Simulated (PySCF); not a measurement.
Geometry (Å), X unknown:
```
atom      x      y      z
  X1   0.00   0.32  -0.85
  C2  -0.01  -0.80   1.09
  B3  -0.02  -2.26   0.67
  C4  -1.14   0.09   1.03
  C5  -0.69   1.45   1.06
  C6   0.72   1.44   1.05
  C7   1.14   0.07   1.03
  H8   1.03  -2.85   0.51
  H9  -1.07  -2.84   0.51
 H10  -2.18  -0.23   1.03
 H11  -1.33   2.34   1.06
 H12   1.37   2.31   1.05
 H13   2.18  -0.27   1.02
 C14   1.32   0.31  -2.15
 O15   2.14   0.30  -2.95
 C16  -1.33   0.31  -2.15
 O17  -2.15   0.30  -2.94
```

Total charge 0, multiplicity 1, PBE0-D3(BJ)/def2-SVP geometry.

GIAO shieldings of the other atoms, PBE0, x2c-TZVPall-2c with free s on X and pcSseg-1 elsewhere, two-component X2C with screened spin–orbit coupling, gas phase (PySCF).

```json
{"atoms": "O15/O17", "spin-free (ppm)": "-79.4", "with spin–orbit (ppm)": "-77.0"}
{"atoms": "C2", "spin-free (ppm)": "71.2", "with spin–orbit (ppm)": "71.3"}
{"atoms": "C4/C7", "spin-free (ppm)": "85.8", "with spin–orbit (ppm)": "86.8"}
{"atoms": "C5/C6", "spin-free (ppm)": "80.7", "with spin–orbit (ppm)": "81.2"}
{"atoms": "C14/C16", "spin-free (ppm)": "-33.0", "with spin–orbit (ppm)": "-17.0"}
{"atoms": "B3", "spin-free (ppm)": "54.4", "with spin–orbit (ppm)": "54.9"}
{"atoms": "H8/H9", "spin-free (ppm)": "25.75", "with spin–orbit (ppm)": "25.66"}
{"atoms": "H10/H13", "spin-free (ppm)": "26.26", "with spin–orbit (ppm)": "26.07"}
{"atoms": "H11/H12", "spin-free (ppm)": "25.35", "with spin–orbit (ppm)": "25.24"}
```

The difference holds spin–orbit coupling.

What is X, and roughly what is its own shielding with spin–orbit coupling?

Answers

X is rhodium (Rh); σ = 1341 ppm at X1. The compound is Rh(C5H4BH2)(CO)2 (SMILES B[c-]12->[Rh+]345(<-[C-]#[O+])(<-[C-]#[O+])<-[cH]([cH]->3[cH]->41)[cH]->52).

Of two timed runs behind this (inputs of 17 atoms), the shorter needed 87 s of wall time and the longer 4.8 min, on one thread of AMD EPYC 9R45. The hosts were shared, so the times are rough.
